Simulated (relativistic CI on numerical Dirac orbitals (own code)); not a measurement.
# One change at a time: Pa22+

Base calculation: Dirac-Coulomb-Breit CI, orbitals from a KLI potential per configuration, model QED, unscaled Slater integrals.

CI space (outside the closed core [Kr] 4d10): 4f14.5s2.5p6.5d, 4f14.5s2.5p6.5f, 4f14.5s2.5p5.5d2, 4f14.5s2.5p6.6s, 4f14.5s.5p6.5d2, 4f14.5s2.5p6.5g, 4f14.5s2.5p5.5d.5f, 4f14.5s2.5p6.6p, 4f14.5s.5p6.5d.5f, 4f14.5s2.5p5.5d.5g, 4f14.5s2.5p6.6d, 4f14.5s2.5p5.5d.6s, 4f14.5s2.5p6.7s, 4f14.5s.5p6.5d.5g, 4f14.5s2.5p6.6f, 4f14.5s2.5p5.5d.6p, 4f14.5s2.5p6.7p, 4f13.5s2.5p6.5d2, 4f14.5s2.5p6.7d, 4f14.5s2.5p5.5d.6d, 4f14.5p6.5d3, 4f14.5p5.5d4, 4f14.5p5.5d3.5f, 4f14.5p6.5d.5f2, 4f14.5p6.5f3, 4f14.5p5.5d2.5f2, 4f14.5p6.5f2.6s, 4f14.5p6.5f2.5g, 4f14.5p5.5d.5f3. Double excitations out of closed p, d and f shells are left out; levels of such configurations are missing from the list, as are those of other unlisted configurations, and high levels can miss mixing partners. These lack a partner that the ground configuration has and come out too high: 4f14.5s2.5p5.5d.5g, 4f14.5s2.5p5.5d.6s, 4f14.5s2.5p5.5d.6p, 4f13.5s2.5p6.5d2, 4f14.5s2.5p5.5d.6d.

Variants: (1) configuration mixing switched off; (2) only the first 3 configurations. Shifts of the energy above 4f14.5s2.5p6.5d 2D_3/2, in cm⁻¹, for the lowest level and the first level of each name with at least 55 % of one term (blank where a level changes its place among those of its configuration and J or its character, or is not in the variant):

```
                     Level     Base    Δ(1)   Δ(2)
    4f14.5s2.5p6.5d 2D_3/2        0       0      0
    4f14.5s2.5p6.5d 2D_5/2    81335     +41    +41
  4f14.5s2.5p5.5d2 4D°_1/2   759951   -9713  -9713
  4f14.5s2.5p5.5d2 4G°_9/2   843573   -6675  -6675
  4f14.5s2.5p5.5d2 2G°_9/2   900699   -8267  -8267
  4f14.5s2.5p5.5d2 2F°_5/2   929577          -7631
  4f14.5s2.5p5.5d2 2P°_1/2   963075   -9095  -9095
  4f14.5s2.5p5.5d2 2P°_3/2  1013623   -8370  -8370
    4f14.5s2.5p6.6s 2S_1/2  1020540    -886       
   4f14.5s2.5p6.5f 2F°_5/2  1104091  -38416  -2574
   4f14.5s2.5p6.5f 2F°_7/2  1104116  -22094  -3868
   4f14.5s2.5p6.6p 2P°_1/2  1250842    -160       
   4f14.5s2.5p6.6p 2P°_3/2  1436430    -600       
 4f14.5s2.5p5.5d.5f 4G_5/2  1767045   -9538       
4f14.5s2.5p5.5d.6s 4P°_1/2  1776617  -10690       
 4f14.5s2.5p5.5d.5f 4G_7/2  1791279   -7226       
4f14.5s2.5p5.5d.6s 4P°_3/2  1797052  -10574       
    4f14.5s2.5p6.6d 2D_3/2  1803285   -2334
```

At this charge energies of transitions that change n are usually good to better than 1 %, and those within a shell (Δn = 0) to a few per cent.

Ionisation energy from the two ground configurations alone: base 545.867 eV. The NIST ASD value (theoretical) is 546 eV.

LS names give the leading component of a level, which can be under half, so a name can repeat, a term be missing and a line seem to break the LS rules.

Time and hardware: 3 timed runs behind this took 0.37 to 21 s of wall time each, on one thread of Intel Xeon Platinum 8259CL (Skylake/Cascade Lake). The hosts were shared with other jobs.
